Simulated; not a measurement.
Reaction (redistribution): `O[SiH2]CS` + `BB(C)F` → `B[SiH2]CS` + `CB(O)F`

Isolated molecules relaxed with PBE0-D4/def2-TZVP; ΔE leaves out vibrations. CBS: MP2 limit from def2 TZ/QZ plus the TZ coupled-cluster correction, frozen cores. Functionals use def2-TZVPP. B3LYP here is the variant with VWN-RPA as its local correlation; programs differ in this. HSE06 is defined as in plane-wave codes. One conformer a species, not always the lowest.

```json
{"level": "LDA (SPW92)", "ΔE (kcal/mol)": "-14.5", "difference from CCSD(T)/CBS": "-2.4"}
{"level": "BLYP-D4", "ΔE (kcal/mol)": "-11.8", "difference from CCSD(T)/CBS": "0.3"}
{"level": "r2SCAN-D4", "ΔE (kcal/mol)": "-12.6", "difference from CCSD(T)/CBS": "-0.5"}
{"level": "B3LYP-D4", "ΔE (kcal/mol)": "-11.9", "difference from CCSD(T)/CBS": "0.2"}
{"level": "r2SCANh-D4", "ΔE (kcal/mol)": "-12.7", "difference from CCSD(T)/CBS": "-0.6"}
{"level": "CAM-B3LYP-D4", "ΔE (kcal/mol)": "-11.9", "difference from CCSD(T)/CBS": "0.2"}
{"level": "ωB97X-V", "ΔE (kcal/mol)": "-12.1", "difference from CCSD(T)/CBS": "0.0"}
{"level": "PBE-QIDH", "ΔE (kcal/mol)": "-13.1", "difference from CCSD(T)/CBS": "-1.0"}
{"level": "r2SCAN", "ΔE (kcal/mol)": "-12.6", "difference from CCSD(T)/CBS": "-0.5"}
{"level": "HSE06", "ΔE (kcal/mol)": "-13.7", "difference from CCSD(T)/CBS": "-1.6"}
{"level": "CCSD/def2-SVP", "ΔE (kcal/mol)": "-20.1", "difference from CCSD(T)/CBS": "-8.0"}
{"level": "CCSD(T)/def2-SVP", "ΔE (kcal/mol)": "-20.3", "difference from CCSD(T)/CBS": "-8.2"}
{"level": "SCS-MP2/def2-TZVPP", "ΔE (kcal/mol)": "-11.9", "difference from CCSD(T)/CBS": "0.2"}
{"level": "CCSD/def2-TZVPP", "ΔE (kcal/mol)": "-13.0", "difference from CCSD(T)/CBS": "-0.9"}
{"level": "CCSD(T)/def2-TZVPP", "ΔE (kcal/mol)": "-13.1", "difference from CCSD(T)/CBS": "-1.0"}
{"level": "MP2/def2-QZVPP", "ΔE (kcal/mol)": "-11.5", "difference from CCSD(T)/CBS": "0.6"}
{"level": "CCSD(T)/CBS", "ΔE (kcal/mol)": "-12.1", "difference from CCSD(T)/CBS": "0"}
```

Largest T1 diagnostic among the species: 0.012.

At CCSD(T), def2-SVP lies −8.2 kcal/mol from the extrapolated value and def2-TZVPP −1.0 kcal/mol. Leaving LDA and LC-ωPBE aside and taking each functional with its dispersion term where it has one, the values, not all of them listed here, spread over 1.8 kcal/mol, from HSE06-D4 to BLYP-D4.

CCSD(T)/CBS has its own doubt, a few kJ/mol and more with outer-core shells, so smaller differences from it don't rank the levels.

Wall-clock times of runs on species here (8 to 11 atoms): BLYP-D4/def2-TZVPP single point (4 runs), 1.6 to 4.2 s each; CCSD(T)/def2-SVP single point (4 runs), 2.3 to 5.5 s each; CAM-B3LYP-D4/def2-TZVPP single point (4 runs), 2.3 to 6.5 s each; r2SCANh-D4/def2-TZVPP single point (4 runs), 3.4 to 10 s each; MP2/def2-QZVPP single point (4 runs), 14 to 37 s each; PBE0-D4/def2-TZVP vibrational analysis (4 runs), 75 s to 3.8 min each. They ran on 2 threads of AMD EPYC 7B13 or Arm Neoverse V1 (where recorded). Some hosts were shared with other jobs. The program was a development build.
